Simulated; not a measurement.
Question: Valence configurations of neutral francium (all share [Rn]). Method: scalar-relativistic Kohn-Sham, PBEsol, spin-polarised, spherical densities, finite nucleus; open shells are filled with parallel spins first (spin-orbit coupling, left out, can overturn this in heavy ions); Fermi nuclear charge, rms radius 5.6951 fm; computed with a radial shooting solver on a logarithmic mesh with Libxc functionals. Order these by energy: 7s1; 5f1; 6d0.5 7s0.5; 7p1.

Answer: From the lowest, in eV above it: 7s1 0.000; 6d0.5 7s0.5 1.003; 7p1 1.634; 5f1 3.163. NIST lists [Rn] 7s1 as the ground configuration; this level of theory agrees among the configurations tried. The energies are those of spherical high-spin densities, not of single terms. No valid solution was reached for [Rn] 6d1.

Run times: 5 timed runs behind this (1 unconverged or failed) lasted 0.39 to 2.5 s of wall time each (median 0.48 s), on one thread (processor not recorded).
